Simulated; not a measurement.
A nudged elastic band was laid between two geometries of C₂H₈BFSi (13 atoms, charge 0, multiplicity 1).

All numbers below come from RKS B3LYP-D4/6-31G* in the program.

```json
{"movable images": "5", "climbing image": "yes", "spring": "5.0 eV/Å²", "optimiser": "quadratic models (default)", "start path": "IDPP", "force threshold": "0.05 eV/Å", "iteration limit": "60", "end points": "relaxed"}
```

Initial state:

```xyz
13
Properties=species:S:1:pos:R:3
B -1.774 -0.374 -0.700
C -0.386 -0.050 -1.296
Si 0.717 0.753 0.015
C 0.976 -0.378 1.480
F 2.149 1.054 -0.684
H -2.649 0.443 -0.700
H -1.983 -1.427 -0.167
H 0.171 -0.942 -1.614
H -0.422 0.677 -2.117
H 0.156 2.066 0.435
H 1.355 -1.355 1.161
H 0.025 -0.545 2.002
H 1.686 0.043 2.199
```

Final state:

```xyz
13
Properties=species:S:1:pos:R:3
B -1.425 -0.730 -1.066
C -0.070 -0.050 -1.362
Si 0.528 0.888 0.169
C 0.649 -0.230 1.661
F 2.002 1.475 -0.172
H -2.456 -0.140 -1.213
H -1.467 -1.842 -0.621
H 0.736 -0.761 -1.586
H -0.125 0.710 -2.152
H -0.353 2.057 0.436
H -0.350 -0.574 1.960
H 1.099 0.282 2.519
H 1.253 -1.118 1.442
```

**Question.** What changes between the two ends?

**Answer.** No bond is made or broken. The dihedral F5–Si3–C4–H13 goes from 57 to -65°.

**Question.** What energy profile does the band end with?

**Answer.** It converged. The highest image is number 3 of 0 to 6, 0.060 eV above the ends, which have the same energy within 2 meV. A vibrational analysis at the climbing image gives one clearly imaginary mode, 155i cm⁻¹: a first-order saddle point.

| image | path coordinate (Å) | energy (eV) | dihedral F5–Si3–C4–H13 (°) |
| --- | --- | --- | --- |
| 0 | 0.00 | 0.000 | 57 |
| 1 | 0.60 | 0.013 | 38 |
| 2 | 1.19 | 0.044 | 18 |
| 3 | 1.79 | 0.060 | -3 |
| 4 | 2.41 | 0.043 | -26 |
| 5 | 3.03 | 0.011 | -47 |
| 6 | 3.66 | 0.000 | -65 |

**Question.** What is the geometry of the highest image?

**Answer.** 
```xyz
13
Properties=species:S:1:pos:R:3:forces:R:3
B -1.513 -0.672 -1.039 0.00 0.00 0.00
C -0.139 -0.042 -1.353 0.00 0.00 0.00
Si 0.535 0.866 0.165 0.01 0.02 -0.01
C 0.749 -0.273 1.642 0.00 0.00 0.01
F 1.984 1.466 -0.250 -0.02 0.00 0.00
H -2.524 -0.041 -1.160 0.00 0.00 -0.01
H -1.593 -1.787 -0.606 0.00 0.00 0.01
H 0.634 -0.782 -1.600 0.00 0.00 0.00
H -0.182 0.727 -2.136 0.00 0.00 0.00
H -0.331 2.032 0.490 0.00 0.00 0.00
H 0.366 -1.277 1.433 0.00 0.00 0.00
H 0.224 0.115 2.522 0.00 0.00 0.00
H 1.809 -0.367 1.907 0.00 0.00 0.00
```

**Question.** What are the harmonic wavenumbers there?

**Answer.** 155i, 58, 155, 171, 251, 266, 302, 613, 664, 698, 724, 774, 846, 890, 905, 943, 972, 1047, 1100, 1126, 1279, 1336, 1468, 1494, 1495, 2237, 2604, 2676, 3034, 3052, 3093, 3126, 3131 cm⁻¹.

Time of the run: 82 s on 2 threads of Arm Neoverse V1, with other jobs on the host, peak memory 0.19 GiB.
